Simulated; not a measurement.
# Nudged elastic band run: C$_{2}$H$_{7}$BFNS

input.yaml

```yaml
crystal:
  periodic: [false, false, false]
  atoms:
    - { symbol: C, position_ang: [-0.541349, -1.026079, 1.604947] }
    - { symbol: B, position_ang: [0.304196, -0.465859, 0.415038] }
    - { symbol: S, position_ang: [2.057979, -0.786014, 0.301716] }
    - { symbol: C, position_ang: [-0.413965, 0.341789, -0.766629] }
    - { symbol: "N", position_ang: [0.41498, 1.251713, -1.464719] }
    - { symbol: F, position_ang: [-1.575004, 0.956236, -0.259658] }
    - { symbol: H, position_ang: [0.027962, -1.587193, 2.358657] }
    - { symbol: H, position_ang: [-1.337523, -1.679585, 1.205543] }
    - { symbol: H, position_ang: [-1.074853, -0.193911, 2.095201] }
    - { symbol: H, position_ang: [2.236652, -0.10305, -0.856914] }
    - { symbol: H, position_ang: [-0.777833, -0.412622, -1.493633] }
    - { symbol: H, position_ang: [-0.053789, 1.671566, -2.263755] }
    - { symbol: H, position_ang: [0.752946, 1.998309, -0.860895] }
basis:
  gaussian: { orbitals: def2-SVP }
hamiltonian:
  xc: pbe0
neb:
  order_check: false
  images: 5
  f_tol: 0.05
  max_iterations: 60
  final_atoms:
    - { symbol: C, position_ang: [-0.54078127, -1.11333743, 1.6430267] }
    - { symbol: B, position_ang: [-0.01347879, -0.44896327, 0.312312] }
    - { symbol: S, position_ang: [1.45700346, -1.21001899, -0.64652425] }
    - { symbol: C, position_ang: [-0.56412549, 0.708042, -0.36231487] }
    - { symbol: "N", position_ang: [0.07710646, 1.26347273, -1.55395854] }
    - { symbol: F, position_ang: [-1.63734322, 1.48133405, -0.06588323] }
    - { symbol: H, position_ang: [0.24281733, -1.13465458, 2.42039244] }
    - { symbol: H, position_ang: [-0.84197349, -2.16118179, 1.47721594] }
    - { symbol: H, position_ang: [-1.40544834, -0.57120609, 2.0564548] }
    - { symbol: H, position_ang: [2.43857259, -0.9426964, 0.24498119] }
    - { symbol: H, position_ang: [0.9165147, 0.62977865, -1.65841613] }
    - { symbol: H, position_ang: [-0.4917713, 1.22418662, -2.41191436] }
    - { symbol: H, position_ang: [0.38330636, 2.24054451, -1.44047268] }
  initial_path:
    images:
      - { positions_ang: [[-0.541349, -1.026079, 1.604947], [0.304196, -0.465859, 0.415038], [2.057979, -0.786014, 0.301716], [-0.413965, 0.341789, -0.766629], [0.41498, 1.251713, -1.464719], [-1.575004, 0.956236, -0.259658], [0.027962, -1.587193, 2.358657], [-1.337523, -1.679585, 1.205543], [-1.074853, -0.193911, 2.095201], [2.236652, -0.10305, -0.856914], [-0.777833, -0.412622, -1.493633], [-0.053789, 1.671566, -2.263755], [0.752946, 1.998309, -0.860895]] }
      - { positions_ang: [[-0.49978695, -0.9823133, 1.61581826], [0.24565187, -0.53826107, 0.33072215], [1.95382468, -1.01928307, 0.10678846], [-0.46656831, 0.2854298, -0.82943556], [0.33368723, 1.26304478, -1.44242517], [-1.66862591, 0.84901958, -0.32346151], [0.10079609, -1.54523613, 2.32281925], [-1.36309914, -1.56444048, 1.32399692], [-0.90899058, -0.07343779, 2.10919639], [2.32540967, -0.18377479, -0.52083693], [-0.44999348, -0.23429316, -1.66929088], [-0.13706484, 1.70293491, -2.22935398], [0.55515868, 2.00591071, -0.77963839]] }
      - { positions_ang: [[-0.4582249, -0.93854759, 1.62668952], [0.18710774, -0.61066313, 0.24640629], [1.84967035, -1.25255214, -0.08813908], [-0.51917162, 0.2290706, -0.89224212], [0.25239445, 1.27437656, -1.42013134], [-1.76224782, 0.74180315, -0.38726503], [0.17363018, -1.50327926, 2.28698151], [-1.38867528, -1.44929595, 1.44245083], [-0.74312816, 0.04703543, 2.12319179], [2.41416735, -0.26449959, -0.18475986], [-0.12215397, -0.05596431, -1.84494876], [-0.22034068, 1.73430381, -2.19495297], [0.35737137, 2.01351242, -0.69838179]] }
      - { positions_ang: [[-0.41666285, -0.89478189, 1.63756078], [0.12856361, -0.6830652, 0.16209044], [1.74551603, -1.4858212, -0.28306662], [-0.57177493, 0.1727114, -0.95504868], [0.17110168, 1.28570833, -1.39783751], [-1.85586974, 0.63458673, -0.45106854], [0.24646427, -1.46132239, 2.25114376], [-1.41425142, -1.33415143, 1.56090475], [-0.57726574, 0.16750864, 2.13718718], [2.50292502, -0.34522438, 0.15131721], [0.20568555, 0.12236453, -2.02060664], [-0.30361652, 1.76567272, -2.16055195], [0.15958405, 2.02111414, -0.61712518]] }
      - { positions_ang: [[-0.45803566, -0.96763374, 1.63938275], [0.08121614, -0.60503122, 0.21216429], [1.64934517, -1.39388713, -0.40421916], [-0.56922512, 0.35115493, -0.75747074], [0.13976994, 1.27829647, -1.44987785], [-1.78302757, 0.91683584, -0.32267344], [0.24524862, -1.35243312, 2.30755999], [-1.22349211, -1.60982822, 1.53300848], [-0.85332661, -0.0787296, 2.11027639], [2.48147421, -0.54438172, 0.18253854], [0.4426286, 0.29150257, -1.89987647], [-0.36633478, 1.58517735, -2.24433942], [0.23415815, 2.09425759, -0.89157435]] }
      - { positions_ang: [[-0.49940846, -1.04048558, 1.64120473], [0.03386868, -0.52699725, 0.26223814], [1.55317431, -1.30195306, -0.52537171], [-0.5666753, 0.52959847, -0.55989281], [0.1084382, 1.2708846, -1.5019182], [-1.71018539, 1.19908494, -0.19427834], [0.24403298, -1.24354385, 2.36397621], [-1.0327328, -1.885505, 1.50511221], [-1.12938747, -0.32496785, 2.0833656], [2.4600234, -0.74353906, 0.21375987], [0.67957165, 0.46064061, -1.7791463], [-0.42905304, 1.40468199, -2.32812689], [0.30873226, 2.16740105, -1.16602351]] }
      - { positions_ang: [[-0.54078127, -1.11333743, 1.6430267], [-0.01347879, -0.44896327, 0.312312], [1.45700346, -1.21001899, -0.64652425], [-0.56412549, 0.708042, -0.36231487], [0.07710646, 1.26347273, -1.55395854], [-1.63734322, 1.48133405, -0.06588323], [0.24281733, -1.13465458, 2.42039244], [-0.84197349, -2.16118179, 1.47721594], [-1.40544834, -0.57120609, 2.0564548], [2.43857259, -0.9426964, 0.24498119], [0.9165147, 0.62977865, -1.65841613], [-0.4917713, 1.22418662, -2.41191436], [0.38330636, 2.24054451, -1.44047268]] }
```

Run as:

```bash
$ dft run input.yaml --threads 2 --pin off --max-ram 3072MiB --backend cpu --events-out ev --progress --plain --runs-dir out
```

Output, in part (warnings, iteration lines, the closing report on the highest movable image, with atoms numbered from 0):

```
NEB end point (image 0): max|allowed force component| = 1.302e-2 eV/Å (the criterion of neb.relax_end_points is 1.000e-2)
NEB end point (image 6): max|allowed force component| = 1.530e-2 eV/Å (the criterion of neb.relax_end_points is 1.000e-2)
NEB iter   1: max|band force component| = 1.056e1 eV/Å  barrier→ = 4.3929 eV  barrier← = 2.6724 eV  Δτ_max = 0.1970 Å  (191 SCF iters)
NEB iter   2: max|band force component| = 3.104e0 eV/Å  barrier→ = 3.3186 eV  barrier← = 1.5981 eV  Δτ_max = 0.2000 Å  (155 SCF iters)
NEB iter   3: max|band force component| = 1.128e0 eV/Å  barrier→ = 2.7029 eV  barrier← = 0.9824 eV  Δτ_max = 0.1991 Å  (147 SCF iters)
NEB iter   4: max|band force component| = 5.532e-1 eV/Å  barrier→ = 2.3657 eV  barrier← = 0.6452 eV  Δτ_max = 0.1946 Å  (147 SCF iters)
NEB iter   5: max|band force component| = 1.055e0 eV/Å  barrier→ = 2.2693 eV  barrier← = 0.5488 eV  CI = image 4  Δτ_max = 0.1968 Å  (149 SCF iters)
NEB iter   6: max|band force component| = 1.802e0 eV/Å  barrier→ = 2.5691 eV  barrier← = 0.8486 eV  CI = image 4  Δτ_max = 0.2000 Å  (146 SCF iters)
NEB iter   7: max|band force component| = 1.861e0 eV/Å  barrier→ = 3.0049 eV  barrier← = 1.2844 eV  CI = image 4  Δτ_max = 0.1987 Å  (147 SCF iters)
NEB iter   8: max|band force component| = 1.485e0 eV/Å  barrier→ = 3.2788 eV  barrier← = 1.5583 eV  CI = image 4  Δτ_max = 0.1987 Å  (149 SCF iters)
NEB iter   9: max|band force component| = 1.113e0 eV/Å  barrier→ = 3.3635 eV  barrier← = 1.6430 eV  CI = image 4  Δτ_max = 0.1964 Å  (146 SCF iters)
NEB iter  10: max|band force component| = 8.195e-1 eV/Å  barrier→ = 3.3316 eV  barrier← = 1.6111 eV  CI = image 4  Δτ_max = 0.1964 Å  (150 SCF iters)
NEB iter  11: max|band force component| = 4.208e-1 eV/Å  barrier→ = 3.2939 eV  barrier← = 1.5734 eV  CI = image 4  Δτ_max = 0.1962 Å  (149 SCF iters)
NEB iter  12: max|band force component| = 3.296e-1 eV/Å  barrier→ = 3.2601 eV  barrier← = 1.5396 eV  CI = image 4  Δτ_max = 0.1956 Å  (149 SCF iters)
NEB iter  13: max|band force component| = 2.423e-1 eV/Å  barrier→ = 3.2234 eV  barrier← = 1.5029 eV  CI = image 4  Δτ_max = 0.1951 Å  (150 SCF iters)
NEB iter  14: max|band force component| = 5.189e-1 eV/Å  barrier→ = 3.1831 eV  barrier← = 1.4626 eV  CI = image 4  Δτ_max = 0.0996 Å  (149 SCF iters)
NEB iter  15: max|band force component| = 2.398e-1 eV/Å  barrier→ = 3.1618 eV  barrier← = 1.4413 eV  CI = image 4  Δτ_max = 0.1963 Å  (150 SCF iters)
NEB iter  16: max|band force component| = 3.332e-1 eV/Å  barrier→ = 3.1270 eV  barrier← = 1.4065 eV  CI = image 4  Δτ_max = 0.2000 Å  (149 SCF iters)
NEB iter  17: max|band force component| = 3.061e-1 eV/Å  barrier→ = 3.1050 eV  barrier← = 1.3845 eV  CI = image 4  Δτ_max = 0.1994 Å  (146 SCF iters)
NEB iter  18: max|band force component| = 3.625e-1 eV/Å  barrier→ = 3.0891 eV  barrier← = 1.3686 eV  CI = image 4  Δτ_max = 0.0999 Å  (146 SCF iters)
NEB iter  19: max|band force component| = 2.489e-1 eV/Å  barrier→ = 3.0829 eV  barrier← = 1.3624 eV  CI = image 4  Δτ_max = 0.0998 Å  (150 SCF iters)
NEB iter  20: max|band force component| = 1.396e-1 eV/Å  barrier→ = 3.0794 eV  barrier← = 1.3589 eV  CI = image 4  Δτ_max = 0.0998 Å  (144 SCF iters)
NEB iter  21: max|band force component| = 1.336e-1 eV/Å  barrier→ = 3.0763 eV  barrier← = 1.3557 eV  CI = image 4  Δτ_max = 0.1975 Å  (144 SCF iters)
NEB iter  22: max|band force component| = 2.051e-1 eV/Å  barrier→ = 3.0749 eV  barrier← = 1.3544 eV  CI = image 4  Δτ_max = 0.1003 Å  (144 SCF iters)
NEB iter  23: max|band force component| = 1.919e-1 eV/Å  barrier→ = 3.0747 eV  barrier← = 1.3542 eV  CI = image 4  Δτ_max = 0.2000 Å  (145 SCF iters)
NEB iter  24: max|band force component| = 1.435e-1 eV/Å  barrier→ = 3.0746 eV  barrier← = 1.3541 eV  CI = image 4  Δτ_max = 0.2000 Å  (138 SCF iters)
NEB iter  25: max|band force component| = 1.572e-1 eV/Å  barrier→ = 3.0746 eV  barrier← = 1.3541 eV  CI = image 4  Δτ_max = 0.0998 Å  (135 SCF iters)
NEB iter  26: max|band force component| = 9.803e-2 eV/Å  barrier→ = 3.0746 eV  barrier← = 1.3541 eV  CI = image 4  Δτ_max = 0.0994 Å  (136 SCF iters)
NEB iter  27: max|band force component| = 5.969e-2 eV/Å  barrier→ = 3.0746 eV  barrier← = 1.3541 eV  CI = image 4  Δτ_max = 0.0797 Å  (135 SCF iters)
NEB iter  28: max|band force component| = 6.217e-2 eV/Å  barrier→ = 3.0746 eV  barrier← = 1.3541 eV  CI = image 4  Δτ_max = 0.0387 Å  (120 SCF iters)
NEB iter  29: max|band force component| = 5.143e-2 eV/Å  barrier→ = 3.0746 eV  barrier← = 1.3541 eV  CI = image 4  Δτ_max = 0.0169 Å  (136 SCF iters)
NEB iter  30: max|band force component| = 1.325e-2 eV/Å  barrier→ = 3.0746 eV  barrier← = 1.3541 eV  CI = image 4  Δτ_max = 0.0000 Å  (249 SCF iters)
Total energy: -17884.60906367 eV, -657.2472604666 hartree
Atom 0 at    -0.367398    -0.965613     1.614936 Å, force    -0.000060    -0.000086     0.000111 eV/Å
Atom 1 at     0.222956    -0.266260     0.329191 Å, force     0.000198    -0.000005    -0.000238 eV/Å
Atom 2 at     1.949903    -0.617375    -0.251689 Å, force     0.000013     0.000043     0.000089 eV/Å
Atom 3 at    -0.572317     0.685760    -0.482865 Å, force    -0.000234     0.000160    -0.000206 eV/Å
Atom 4 at     0.000959     1.324397    -1.691792 Å, force    -0.000109     0.000343    -0.000106 eV/Å
Atom 5 at    -1.744796     1.255872    -0.123777 Å, force     0.000213    -0.000141     0.000084 eV/Å
Atom 6 at     0.238743    -0.721679     2.503475 Å, force     0.000031    -0.000044     0.000009 eV/Å
Atom 7 at    -0.351193    -2.064383     1.515264 Å, force    -0.000058     0.000032    -0.000025 eV/Å
Atom 8 at    -1.404680    -0.658880     1.814911 Å, force    -0.000026     0.000062     0.000021 eV/Å
Atom 9 at     2.113034    -1.780675     0.411701 Å, force    -0.000073     0.000018    -0.000062 eV/Å
Atom 10 at    -0.102611     0.135711    -1.663617 Å, force     0.000105    -0.000312     0.000336 eV/Å
Atom 11 at    -0.705503     1.609121    -2.366943 Å, force     0.000051    -0.000012    -0.000052 eV/Å
Atom 12 at     0.743304     2.029304    -1.593896 Å, force    -0.000050    -0.000058     0.000039 eV/Å
Dipole moment:    -0.015591     0.318741    -0.561749 e Å
```

The run converged. The profile has 2 maxima (images 1, 4) with wells between them (image 3): this band takes more than one step, which may be the mechanism or a detour left from its start path. Neighbouring images differ by up to 3.0 eV, so the band resolves the path poorly. A vibrational analysis at the climbing image gives one clearly imaginary mode, 1615i cm⁻¹: a first-order saddle point. The orbitals stay closed-shell, which can raise the energy where a bond breaks towards radicals; this wasn't checked here.

Final band (atoms are numbered from 1 in the order of the input):

| image | path coordinate (Å) | energy (kcal/mol) | C4–H11 (Å) | N5–H11 (Å) |
| --- | --- | --- | --- | --- |
| 0 | 0.00 | 0.0 | 1.11 | 2.05 |
| 1 | 1.84 | 4.3 | 1.11 | 2.05 |
| 2 | 3.67 | 3.9 | 1.11 | 2.05 |
| 3 | 5.51 | 1.9 | 1.11 | 2.04 |
| 4 | 7.35 | 70.9 | 1.38 | 1.19 |
| 5 | 9.18 | 39.7 | 1.97 | 1.06 |
| 6 | 11.01 | 39.7 | 1.97 | 1.06 |

Run time: 5.6 min on 2 threads of Intel(R) Xeon(R) Platinum 8559C (Emerald Rapids) (shared host), peak memory 0.34 GiB.
